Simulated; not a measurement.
Consider the ligand exchange at a B–O bond: `B[O][Al]([OH])[F]` + `FC([SiH3])S` → `BSC(F)[SiH3]` + `[OH][Al]([OH])[F]`.

Calculated with an electronic-structure code (gas phase, PBE0-D4/def2-TZVP geometries, no zero-point term in ΔE). CBS: MP2 limit from def2 TZ/QZ plus the TZ coupled-cluster correction, frozen cores. Functionals use def2-TZVPP. Each species was taken in one conformer, which may not be the lowest.

```json
{"level": "r2SCAN", "ΔE (eV)": "0.43"}
{"level": "CCSD/def2-SVP", "ΔE (eV)": "0.68"}
{"level": "CCSD(T)/def2-TZVPP", "ΔE (eV)": "0.45"}
{"level": "MP2/CBS(def2)", "ΔE (eV)": "0.41"}
```

(1) What does CCSD(T)/CBS give? (An estimate is asked.)

Largest T1 diagnostic among the species: 0.014.

Results:

(1) The calculation gave: +0.44 eV. The listed levels differ from it by -0.01, 0.24, 0.01, -0.03 eV.

From PBE to PBE0 (25 % exact exchange), in def2-TZVPP and without D4, ΔE moves by +0.06 eV. At CCSD(T), def2-SVP lies +0.21 eV from the extrapolated value and def2-TZVPP +0.02 eV. Leaving LDA and LC-ωPBE aside and taking each functional with its dispersion term where it has one, the values, not all of them listed here, spread over 0.25 eV, from revPBE-D4 to BHLYP-D4.

CCSD(T)/CBS has its own doubt, a few kJ/mol and more with outer-core shells, so smaller differences from it don't rank the levels.

Wall times of runs on species here (6 to 11 atoms): revPBE-D4/def2-TZVPP single point (4 runs), 1.5 to 2.5 s each; PBE0-D4/def2-TZVP vibrational analysis (4 runs), 79 s to 2.7 min each. They ran on 2 to 4 threads of Arm Neoverse V1 (where recorded). Some hosts were shared with other jobs. The program was a development build.
